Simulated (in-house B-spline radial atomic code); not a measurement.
Response and correlation of the tennessine ion Ts⁹⁹⁺

Closed shell [Ne] 3s2 3p6. Computed with a B-spline radial code for spherical atoms: Dirac-Hartree-Fock, relativistic RPA (time-dependent Dirac-Hartree-Fock) for the response and second-order many-body perturbation theory for correlation, no-pair Dirac-Coulomb Hamiltonian, finite nucleus.

The configuration is carried over from the isoelectronic series.

```json
{"multipole (bohr³, bohr⁵, bohr⁷)": "dipole", "uncoupled": "0.00042239", "coupled RPA": "0.00042898"}
{"multipole (bohr³, bohr⁵, bohr⁷)": "quadrupole", "uncoupled": "1.8226e-06", "coupled RPA": "?"}
{"multipole (bohr³, bohr⁵, bohr⁷)": "octupole", "uncoupled": "6.1871e-08", "coupled RPA": "7.4764e-08"}
```

(1) What is the coupled quadrupole polarisability?

(2) Which subshells carry the dipole polarisability?

(3) What does the dipole shielding factor come to?

Dipole polarisability at imaginary frequency:

| u (Eh) | α(iu) (bohr³) |
| --- | --- |
| 0 | 0.000429 |
| 20 | 0.0003497 |
| 50 | 0.0002157 |
| 100 | 0.0001215 |
| 150 | 8.481e-05 |
| 200 | 6.467e-05 |
| 300 | 4.235e-05 |
| 400 | 3.03e-05 |
| 500 | 2.292e-05 |
| 700 | 1.461e-05 |
| 1000 | 8.739e-06 |
| 1500 | 4.654e-06 |
| 2000 | 2.889e-06 |
| 3000 | 1.422e-06 |
| 5000 | 5.553e-07 |
| 10000 | 1.475e-07 |

(4) What dispersion coefficients follow for two such ions (the dispersion part alone)?

Lowest J = 1 odd-parity excitations:

```csv
energy (eV),oscillator strength,leading channel,weight
471.55,0.015,3p3/2 → d3/2,0.997
1192.7,0.557,3p3/2 → d5/2,0.997
4368.5,1.04,3p1/2 → d3/2,1.0
6141.7,0.692,3p3/2 → s1/2,1.0
8005.8,0.174,3p3/2 → d3/2,0.999
8276.9,1.56,3p3/2 → d5/2,0.999
9989.8,0.0605,3p1/2 → s1/2,0.999
10479,0.116,3p3/2 → s1/2,0.995
```

Second-order correlation energy by the highest angular momentum of the excited pair (hartree): s -0.06681, p -0.3237, d -0.6655, f -0.1368, g -0.0507, h -0.01839, i -0.008279, k -0.004238.

(5) What is the second-order correlation energy at the partial-wave limit?

Answers

(1) 1.8511e-06 atomic units, +2 % against the uncoupled value.

(2) 3p3/2 90.3 %, 3p1/2 8.4 %, 3s1/2 0.6 %.

(3) The dipole shielding factor is 0.155, against the exact N/Z = 18/117 = 0.154 of the non-relativistic theorem.

(4) C6 = (3/π)∫α(iu)²du = 7.869e-06 hartree·bohr⁶ and C8 = 3.277e-07 hartree·bohr⁸.

(5) The listed waves sum to -1.2745 hartree; extrapolating the increments as (l + 1/2)⁻⁴ gives -1.2832 hartree, -1.94 eV per electron.

Cost: the calculation behind this took 2 s on one thread (processor not recorded).
